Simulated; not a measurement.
The input:
Input:
```yaml
crystal:
  periodic: [false, false, false]
  atoms:
    - {symbol: O, position_ang: [-0.02311961, 0.70996455, -0.01256427]}
    - {symbol: O, position_ang: [0.02311961, -0.70996455, 0.01256427]}
    - {symbol: H, position_ang: [0.91389752, 0.94248526, -0.03262698]}
    - {symbol: H, position_ang: [-0.91389752, -0.94248526, 0.03262698]}
basis:
  gaussian:
    orbitals: 6-31G__.json
hamiltonian:
  xc: r2scan
```
The basis file holds 6-31G** in the JSON format of the Basis Set Exchange, with Cartesian d functions. The molecule is hydrogen peroxide in a planar trans shape, not its skewed equilibrium geometry.

**Question.** What does this run give for the number of basis functions, total energy?

**Answer.** 
The number of basis functions is 40. The total energy comes out as -151.463789 Ha.
